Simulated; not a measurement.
Saddle point of CH4ClGaO, singlet (CH₄ClGaO ([CH3][Ga]([OH])[Cl]) → GaClO + CH₄; bonds formed: C2–H4; bonds broken: Ga1–C2, O3–H4), PBE0-D4/def2-TZVP structure:

```
8
angstrom
Ga -0.6981 0.3696 -1.1103
C 0.4760 -0.1825 0.7396
O -1.0602 -1.2958 -1.1763
H -0.2292 -0.9833 -0.0595
Cl -0.6121 2.4219 -1.5502
H -0.0289 0.5017 1.4256
H 1.4262 0.2448 0.4100
H 0.7262 -1.0765 1.3212
```

Energies are electronic, without zero-point energy. Barriers and step energies count from the start structure reached by relaxing down the imaginary mode; all methods use the PBE0-D4 structures, on which another method's saddle can fall below an end. Program: an electronic-structure code. Basis: def2-TZVPP, with def2-QZVPP for the basis limit. Cores are frozen in the correlated methods. Filled d shells of the heavier atoms are correlated. The def2 sets are not built for correlating such inner shells, so the correlated values are less sure here. B3LYP uses VWN-RPA correlation. Extrapolation: Hartree–Fock as exp(−7.88 √X), correlation as X^−2.97.

| method | barrier (kJ/mol) | step energy (kJ/mol) |
| --- | --- | --- |
| SPW92 | ? | 208.9 |
| PBE-D4 | 277.1 | 180.9 |
| BLYP-D4 | 285.2 | 165.7 |
| r2SCAN-D4 | 299.2 | 201.3 |
| B97M-V | 309.8 | 192.5 |
| PBE0-D4 | 312.1 | 215.9 |
| B3LYP-D4 | ? | 196.5 |
| r2SCAN0-D4 | 325.2 | 228.1 |
| BHLYP-D4 | 352.0 | 233.0 |
| CAM-B3LYP-D4 | 326.9 | 214.7 |
| wB97X-V | 329.0 | 220.2 |
| wB97M-V | 325.4 | 218.8 |
| B2PLYP | 311.0 | 190.1 |
| PBE-QIDH | 323.8 | 222.0 |
| RPA on PBE | ? | 187.1 |
| HF | 406.8 | 260.7 |
| MP2 | 307.4 | 195.2 |
| CCSD | 338.8 | 221.4 |
| CCSD(T) | 319.8 | 206.2 |

Q: Fill in the withheld barriers. (To be estimated.)

A: Computed: B3LYP-D4 313.4; RPA on PBE 308.2; SPW92 267.9 kJ/mol. Each is the energy of the saddle less that of the start structure, by the same method.

For comparison, the barrier by CCSD(T) at an estimated basis limit (MP2 extrapolated from triple and quadruple zeta, plus CCSD(T) − MP2 in triple zeta) is 321.7 kJ/mol.

T1 diagnostic: at most 0.021.

Labels in which every atom is bracketed show which atoms are joined, not bond orders.

For scale, one of the runs: CCSD(T)/def2-TZVPP, 208 basis functions (an equivalent command: `dft run in.yaml --threads 4`). The run took 86 s on 4 CPU threads (shared host), with 2.8 GiB of host memory at its peak.
